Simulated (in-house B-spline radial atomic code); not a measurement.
Ionisation energies along the 72-electron series, configuration 1s2 2s2 2p6 3s2 3p6 3d10 4s2 4p6 4d10 4f14 5s2 5p6 5d3/2(4), as differences of self-consistent energies. Dirac energy differences include first-order Breit, QED and recoil terms. NIST's values go from ground level to ground level; the uncertainty of those that are theory runs from under 0.1 % in few-electron ions to several per cent in heavy many-electron ones. Computed with a radial B-spline atomic code at the basis-set limit: Dirac-Hartree-Fock, jj configuration that fills j = l - 1/2 first, finite nuclei.

A number in brackets counts the electrons of a j subshell.

```csv
ion,configuration after,ionisation energy (eV),IE/(q+1)² (eV),-ε less Coulomb ΔSCF (eV),Breit and QED recoil part (eV),tabulated value (eV),computed minus tabulated (eV)
W2+,[Xe] 4f14 5d3/2(3),24.44,2.7159,0.81755,0.0077039,26,-1.56
Re3+,[Xe] 4f14 5d3/2(3),?,?,?,?,?,?
Os4+,[Xe] 4f14 5d3/2(3),54.69,2.1877,0.7402,0.00017023,55,-0.31
Ir5+,[Xe] 4f14 5d3/2(3),72.31,2.0086,0.72477,-0.0062201,72,0.31
Pt6+,[Xe] 4f14 5d3/2(3),91.43,1.8659,0.71538,-0.014109,91,0.43
Au7+,[Xe] 4f14 5d3/2(3),?,?,?,?,?,?
Hg8+,[Xe] 4f14 5d3/2(3),133.92,1.6533,0.70623,-0.034146,134,-0.08
Tl9+,[Xe] 4f14 5d3/2(3),157.21,1.5721,0.70448,-0.04627,158,-0.79
Pb10+,[Xe] 4f14 5d3/2(3),?,?,?,?,?,?
Bi11+,[Xe] 4f14 5d3/2(3),207.72,1.4425,0.70432,-0.074768,208,-0.28
Po12+,[Xe] 4f14 5d3/2(3),234.90,1.3899,0.7054,-0.091183,235,-0.10
At13+,[Xe] 4f14 5d3/2(3),263.35,1.3436,0.70704,-0.10909,263,0.35
```

Question: Fill in the row of Re3+.

Answer: ionisation energy (eV): 38.68; IE/(q+1)² (eV): 2.4175; -ε less Coulomb ΔSCF (eV): 0.76684; Breit and QED recoil part (eV): 0.0049163; tabulated value (eV): 39.1; computed minus tabulated (eV): -0.42.

Question: Fill in the row of Au7+.

Answer: ionisation energy (eV): 111.98; IE/(q+1)² (eV): 1.7497; -ε less Coulomb ΔSCF (eV): 0.70963; Breit and QED recoil part (eV): -0.023422; tabulated value (eV): 112; computed minus tabulated (eV): -0.02.

Question: Fill in the row of Pb10+.

Answer: ionisation energy (eV): 181.81; IE/(q+1)² (eV): 1.5026; -ε less Coulomb ΔSCF (eV): 0.70394; Breit and QED recoil part (eV): -0.059803; tabulated value (eV): 182; computed minus tabulated (eV): -0.19.

Time and hardware: 24 timed runs behind this took 0.92 to 2.4 s of wall time each (median 1.4 s), on one thread (processor not recorded).
